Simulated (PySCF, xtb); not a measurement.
Al(H)2(F)(OMe2) (C₂H₈AlFO), SMILES O(C)C.[AlH2][F] (of its parts, which are bonded in the computed structure), neutral, multiplicity 1.

Harmonic wavenumbers (cm⁻¹) from GFN2-xTB (xtb) at its own minimum, in rising order: 77, 133, 154, 191, 223, 269, 290, 449, 453, 484, 683, 732, 839, 943, 1064, 1117, 1133, 1151, 1220, 1394, 1404, 1448, 1455, 1467, 1476, 1738, 1774, 2958, 2960, 2966, 2967, 3020, 3036.

Question: What does ωB97X-D3(BJ)/def2-SVP run with PySCF 2.14.0 give at its own minimum? (Estimate from the structure and the level; the computed values follow.)

Answer: 50, 84, 181, 193, 238, 247, 325, 483, 507, 581, 738, 772, 831, 963, 1128, 1167, 1208, 1219, 1293, 1452, 1471, 1474, 1479, 1492, 1500, 1914, 1939, 3063, 3067, 3165, 3169, 3204, 3230. Paired by order, the mean absolute difference is 72 cm⁻¹ and the zero-point energies are 59.6 and 62.7 kcal/mol.
